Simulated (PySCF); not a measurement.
## Finite-field polarisability of I+ (iodine, charge +1)

[Kr] 4d10 5s2 5p4, high-spin 3P determinant. All numbers are calculated (PySCF 2.14, the spin-free X2C one-electron Hamiltonian (Gaussian nucleus), in aug-cc-pVQZ-DK3). Frozen: [Kr] 4d10. Energy changes in a uniform field (μhartree):

| axis | F (au) | HF | MP2 | CCSD | CCSD(T) |
| --- | --- | --- | --- | --- | --- |
| x | 0.0032 | -100.985 | -101.519 | -101.374 | -101.558 |
| x | 0.0064 | -404.019 | -406.159 | -405.579 | -406.316 |
| y | 0.0031 | -99.879 | -100.817 | -100.475 | -100.761 |
| y | 0.0062 | -399.658 | -403.416 | -402.045 | -403.190 |

By symmetry the remaining axis equals x.

Question: Derive α along x at CCSD(T) from the two fields.

Answer: With ΔE = −αF²/2 − γF⁴/24, α = −(16 ΔE(F) − ΔE(2F))/(6F²) = 19.83 bohr³.

Question: And the mean polarisability at each level?

Answer: The components xx, yy, zz at CCSD(T) are 19.83, 20.97, 19.83, the third axis being equal by symmetry to one of the two computed. Means: HF 20.08, MP2 20.21, CCSD 20.17, CCSD(T) 20.21 bohr³.
